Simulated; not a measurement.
Ideal-gas functions of CH4GeO, SMILES `C[O][GeH]` at 600 K and 1 bar, from a frequency run at PBE0-D4/def2-TZVP.

Molar mass 104.65 g/mol, point group Cs (symmetry number 1), electronic degeneracy 1, moments of inertia 11.271, 127.273, 135.378 u Å². Harmonic wavenumbers (cm⁻¹, unscaled): 134, 290, 334, 613, 795, 1123, 1174, 1190, 1464, 1486, 1492, 1819, 3011, 3086, 3094.

Use S(trans) = R[1.5 ln M + 2.5 ln T − 1.1517]; rotational temperatures θ = 24.2544 K / I; S(rot) = R[ln(√π/σ · √(T³/θAθBθC)) + 1.5]; for each mode x = 1.438777 ν̃/T, S = R[x/(eˣ − 1) − ln(1 − e⁻ˣ)] and H = RT x/(eˣ − 1); 1 cm⁻¹ = 0.0119627 kJ/mol; R = 8.31446 J/(mol·K).

Problem. By hand: the entropy, in J/(mol·K).

Solution. Translation 181.4. Rotation: θ = 2.1519, 0.1906, 0.1792 K, giving 107.9. Vibration, mode by mode: 17.79, 11.50, 10.38, 5.82, 4.10, 2.21, 2.00, 1.94, 1.15, 1.10, 1.09, 0.58, 0.05, 0.04, 0.04, in all 59.8. Electronic 0.0. Sum 349.1 J/(mol·K).

Problem. By hand: H − E and G − E in kJ/mol, counted from the electronic energy.

Solution. Zero-point energy ½ × 21105 × 0.0119627 = 126.2; thermal vibration 19.5; translation, rotation and pV give 4 RT = 20.0. H − E = 165.7 kJ/mol, and G − E = 165.7 − 600 × 349.1/1000 = -43.8 kJ/mol.

Vibration gives 17 % of the entropy, 17.8 J/(mol·K) of it from the mode under 150 cm⁻¹: soft modes count most, and the harmonic formula is weakest for them.

Wall-clock times of runs on this molecule (7 atoms): PBE0-D4/def2-TZVP relaxation, 17 s; PBE0-D4/def2-TZVP vibrational analysis, 74 s. They ran on 2 threads (processor not recorded). The program was a development build.
